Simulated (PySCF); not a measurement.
## Spin states and ions at one geometry of Au2O(CH3)4

PySCF 2.14.0, RKS r2SCAN, Au def2-SVP with ECP60, O def2-SVP, C def2-SVP, H def2-SVP; non-relativistic Hamiltonian with scalar-relativistic core potentials where named; density fitting; no spin-orbit coupling; singlets restricted, open shells unrestricted. The geometry is relaxed for charge 0, singlet, vacuum:

```xyz
19

Au    0.0000    0.0000    1.2597
Au    0.0000    0.0000   -2.5990
O     0.0000    0.0000   -0.6796
C     0.0000    1.3939    2.7662
H     0.0000    2.3619    2.2420
H    -0.9056    1.2813    3.3777
H     0.9056    1.2813    3.3777
C     0.0000   -1.3939    2.7662
H     0.0000   -2.3619    2.2420
H     0.9056   -1.2813    3.3777
H    -0.9056   -1.2813    3.3777
C     0.0000    2.1099   -2.6708
H     0.0000    2.4301   -3.7310
H    -0.8960    2.5177   -2.1763
H     0.8960    2.5177   -2.1763
C     0.0000   -2.1099   -2.6708
H     0.0000   -2.4301   -3.7310
H     0.8960   -2.5177   -2.1763
H    -0.8960   -2.5177   -2.1763
```

Energies count from the relaxed state; an electron taken off or put on is at rest in vacuum. Charges and spins are Mulliken's.

| state | energy (eV) | spin squared | charge on Au1 (e) | spin on Au1 (e) | dipole about the centre of mass (D) |
| --- | --- | --- | --- | --- | --- |
| charge 0, singlet, vacuum | 0.00 | 0.00 | 0.41 | 0.00 | 3.02 |
| charge 0, triplet, vacuum | 0.54 | 2.01 | 0.34 | 0.06 | 2.96 |
| charge 0, quintet, vacuum | 2.79 | 6.02 | 0.33 | 0.52 | 2.80 |
| charge +1, doublet, vacuum | 7.31 | 0.77 | 0.44 | -0.01 | 0.51 |
| charge -1, doublet, vacuum | -2.20 | 0.75 | 0.27 | 0.07 | 4.78 |

Q: What does the state charge 0, septet, vacuum give?

A: energy (eV) 9.16, spin squared 12.02, charge on Au1 (e) 0.43, spin on Au1 (e) 0.71, dipole about the centre of mass (D) 3.72.

With an electron taken off (doublet) the charges change, summed by element, by Au +0.01 e, O +0.01 e, C +0.30 e, H +0.68 e. The vertical ionisation energy is 7.31 eV, against −ε(HOMO) = 5.07 eV of the relaxed state. The level lies 2.2 eV too high, as is usual for semilocal functionals and global hybrids, which keep a self-interaction error.

With an electron put on (doublet) the charges change, summed by element, by Au -0.46 e, O -0.03 e, C +0.02 e, H -0.53 e. The vertical electron affinity is 2.20 eV, against −ε(LUMO) = 4.32 eV of the relaxed state. The basis has no diffuse functions, which an added electron needs.

Open shells may have lower solutions than those found.

No frequency check is given that shows the relaxed geometry to be a minimum. The gap of the closed shell is small, and it wasn't tested for a lower spin-broken solution at this geometry.

Run times: 7 timed runs behind this (inputs of 19 atoms) took 28 s to 6.2 min of wall time each (median 35 s), on 4 threads of Arm Neoverse V1. The hosts were shared, so the times are rough.
